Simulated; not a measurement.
Someone meant to run CAM-B3LYP/STO-3G on C6H7, doublet, geometry from GFN2-xTB.

The program was given this input:
Input:
```yaml
crystal:
  periodic: [true, true, true]
  atoms:
    - {symbol: C, position_ang: [-0.01813797, -1.39878154, -0.19521506]}
    - {symbol: C, position_ang: [1.18598868, -0.88585190, -0.22379431]}
    - {symbol: C, position_ang: [1.29500822, 0.58193667, -0.19074864]}
    - {symbol: C, position_ang: [0.23653616, 1.32016165, 0.12562183]}
    - {symbol: C, position_ang: [-1.06969291, 0.70173312, 0.53224046]}
    - {symbol: C, position_ang: [-1.29073376, -0.67188561, -0.14280019]}
    - {symbol: H, position_ang: [2.09280140, -1.46457223, -0.29379106]}
    - {symbol: H, position_ang: [2.24820824, 1.01715164, -0.45123023]}
    - {symbol: H, position_ang: [0.29729860, 2.39877404, 0.16236090]}
    - {symbol: H, position_ang: [-1.90332260, 1.36213403, 0.28584194]}
    - {symbol: H, position_ang: [-1.06060451, 0.57437613, 1.62147787]}
    - {symbol: H, position_ang: [-1.65828887, -0.54390825, -1.16801336]}
    - {symbol: H, position_ang: [-2.04990288, -1.22782979, 0.41152943]}
basis:
  gaussian:
    orbitals: STO-3G
hamiltonian:
  xc: cam_b3lyp
magnetization: {spin_polarized: true, initial_magnetization: 1}
```

Output, abridged:

```
Error: YAML parse error: error: line 2 column 3: crystal: missing field `lattice` (a structure is typed as `lattice` and `atoms`, a molecule's as `atoms` in Å alone, or read from a run's directory, `checkpoint`)
 --> <input>:2:3
  |
1 | crystal:
2 |   periodic: [true, true, true]
  |   ^ crystal: missing field `lattice` (a structure is typed as `lattice` and `atoms`, a molecule's as `atoms` in Å alone, or read from a run's directory, `checkpoint`)
3 |   atoms:
4 |     - {symbol: C, position_ang: [-0.01813797, -1.39878154, -0.19521…
  |
```

### Question
Diagnose this run.

### Answer
periodic was left true beside a Gaussian basis. The program stops before any SCF cycle: `Error: YAML parse error: error: line 2 column 3: crystal: missing field 'lattice' (a structure is typed as 'lattice' and 'atoms', a molecule's as 'atoms' in Å alone, or read from a run's directory, 'checkpoint')`. Mend: periodic: [false, false, false].
```diff
 crystal:
-  periodic: [true, true, true]
+  periodic: [false, false, false]
   atoms:
```
The mended run converges to -229.74228 Eh.
